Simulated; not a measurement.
Values are calculated unless marked as measured or tabulated.
Ionisation ladder of fermium, from Fm XCIII to Fm C (ions without a valid solution omitted). Each ion is in the ground configuration listed by NIST, and IE = E(next ion) - E(this ion), with E = 0 for the bare nucleus. Level of theory: scalar-relativistic Kohn-Sham, SCAN, spin-polarised, spherical densities, finite nucleus; open shells are filled with parallel spins first (spin-orbit coupling, left out, can overturn this in heavy ions); meta-GGA in the generalised Kohn-Sham scheme; Fermi nuclear charge, rms radius 5.89 fm (estimated from 0.836 A^(1/3) + 0.57 fm) (a radial shooting solver on a logarithmic mesh with Libxc functionals).

species   configuration  IE, Delta-SCF (eV)  -e(HOMO) (eV)     HOMO  IE, NIST (eV)    kind  error (eV)
Fm XCIII   [He] 2s2 2p4               32763          32557  2p down          31300  theory     +1462.7
Fm XCIV    [He] 2s2 2p3               33425          33201    2p up          31800  theory     +1624.6
Fm XCV     [He] 2s2 2p2               33902          33680    2p up          38400  theory     -4497.8
Fm XCVI    [He] 2s2 2p1               34364          34149    2p up          39100  theory     -4735.9
Fm XCVII       [He] 2s2               40087          39925       2s          40000  theory       +87.1
Fm C                1s1              161204         160478    1s up         160808  theory      +395.8

Reference values: NIST Atomic Spectra Database (exp. = measured, semi-emp. = semi-empirical, theory = theoretical value adopted there). The ionisation energy per charge of the ion left behind rises most, in proportion, at Fm C (1s1), from 413.27 to 1612.0 eV. Open shells are spherical and high-spin; term and fine-structure splittings are not resolved. Spin-orbit splitting is averaged out at the scalar-relativistic level.

Run times: 7 timed runs behind this needed 0.09 to 0.53 s of wall time each (median 0.1 s), on one thread (processor not recorded).
